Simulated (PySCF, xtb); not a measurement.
C2H5BF+: where a starting geometry ends

The starting geometry of this gas-phase singlet was built from a drawn formula by distance geometry and a force field; its bonds are those of `B[C@H]([CH2+])F`.

```xyz
9

C     0.1198   -1.3253    0.5450
C     0.6600   -0.2910    1.4871
B     0.6642   -0.9974   -0.9615
F     0.6118   -2.5350    0.9284
H     1.8244   -1.2056   -1.2076
H     0.1658   -0.1030   -1.5369
H    -0.9323   -1.2899    0.5355
H    -0.0109    0.3653    2.0311
H     1.7301   -0.1822    1.6867
```

Problem. Where would you expect an optimisation with r2SCAN-D4/def2-SVP to take it?

Solution. It rearranges, giving a structure given below by its coordinates. Contacts that open: C1–B3 (1.64 → 2.43 Å). Contacts that close: C2–B3 (2.55 → 1.65 Å).

The energy falls by 2.44 eV over 33 steps:

```tsv
step	E − E(last) (eV)
1	2.438
5	0.878
8	0.718
12	0.636
15	0.368
19	0.408
22	0.006
26	0.001
29	0.000
33	0.000
```

Final geometry (Å):

```xyz
9

C    -0.2331   -1.2519    0.9343
C     0.4011   -0.0179    0.7406
B     0.8341   -0.0018   -0.8547
F     0.4373   -2.3247    1.0359
H     0.9029   -1.0150   -1.4859
H     1.1114    1.1024   -1.2261
H    -1.3257   -1.4080    0.9313
H    -0.1920    0.8726    0.9900
H     1.4470    0.0185    1.1202
```

From the same start GFN2-xTB reaches the same bonding as this run.

No frequencies were run, so the end isn't proven a minimum. Run with PySCF 2.14.0, 3.6 min on 2 threads of Arm Neoverse V2, on a shared host.
